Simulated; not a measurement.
Basis-set extrapolation for CH₆F₂Si₂, SMILES `C[SiH](F)[SiH2]F` (PBE0-D4/def2-TZVP geometry, frozen core). Multiplicity 1, RHF reference.

|  | def2-TZVPP | def2-QZVPP |
| --- | --- | --- |
| HF | -818.371874 | -818.402003 |
| MP2 correlation | -0.917732 | -0.997314 |
| CCSD(T) correlation | -0.992489 | not run |

Energies in hartree. Use E(X) = E(∞) + A·exp(−7.88·√X) for Hartree–Fock and E(X) = E(∞) + B·X^(−2.97) for correlation, with X = 3 and 4, and add CCSD(T) minus MP2 of the smaller set to the MP2 limit.

Task: What is the CCSD(T) energy at the basis-set limit?

Result: HF limit: -818.402003 + (-0.030129) × 0.13774 = -818.40615. MP2 limit: -0.997314 + (-0.079582) × 0.74074 = -1.05626. Higher-order term: -0.992489 − (-0.917732) = -0.07476. Total: -819.53717 hartree, 108.4 kcal/mol below CCSD(T)/def2-TZVPP.

Wall times of runs on this molecule (11 atoms): PBE0-D4/def2-TZVPP single point, 2.9 s; CCSD(T)/def2-TZVPP single point, 2.7 min. They ran on 4 threads of Arm Neoverse V1. The hosts were shared, and the program was a development build.
